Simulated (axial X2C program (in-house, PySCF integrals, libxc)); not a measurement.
# Levels of CnH by electron attachment to CnH⁺ (EOM-EA-CCSD)

Computed with an in-house all-electron X2C program for linear molecules (integrals from PySCF): two-component X2C with atomic mean-field Coulomb and Gaunt terms, Gaussian nuclei, basis Cn dyall-acv3z, H dyall-av3z with contracted cores.

R = 1.897 Å (1.150 times 1.650 Å, the PBE0 minimum at charge 0 for the lowest determinant).

Levels of CnH obtained by attaching an electron to CnH⁺:

```
  Ω  binding energy (eV)  above lowest (cm⁻¹)                 attached spinor  one-particle weight
1/2                9.072                    0  34% Cn pσ, 28% H sσ, 13% Cn sσ                 0.96
1/2                5.458                29151             73% Cn pπ, 10% H pπ                 0.96
3/2                3.967                41174             85% Cn pπ, 14% H pπ                 0.97
1/2                3.100                48170  27% H sσ, 26% Cn sσ, 18% Cn pσ                 0.75
1/2                2.258                54961  50% Cn pσ, 31% H sσ, 13% Cn dσ                 0.79
```

**Question.** Take the first Ω = 1/2 and Ω = 3/2 rows of π character: how far apart are they, and which lies lower?

**Answer.** E(3/2) − E(1/2) = 41174 − 29151 = 12023 cm⁻¹ at EOM-EA-CCSD: regular, Ω = 1/2 lower. Splittings at this level can be off by ten to twenty per cent.

This point took 23 s on 1 thread of Intel(R) Xeon(R) Processor @ 2.30GHz, with other jobs on the host.

Reference electrons by ω block (each with its −ω partner): 1/2: 29, 3/2: 17, 5/2: 8, 7/2: 2. 12 electrons of CnH⁺ correlated (inner shells frozen), 92 natural virtual spinors (a truncated set); levels can be off by some tenths of an eV. Roots sought by Ω: (1/2: 5, 3/2: 4, 5/2: 2, 7/2: 1); rows need 60 % one-particle weight and stop where some Ω has no more roots. Missing are any skipped roots, higher Ω and states of a further excitation; these come out far too high here and may in truth be low or lowest. T1 of the reference 0.022 (Lee–Taylor). The reference was not checked to be the lowest state of its species. Number of frozen shells: Cn 6 s, 5 p, 3 d, 2 f; H none. Left out with split weight: Ω = 1/2 at 2.76 eV (0.24).
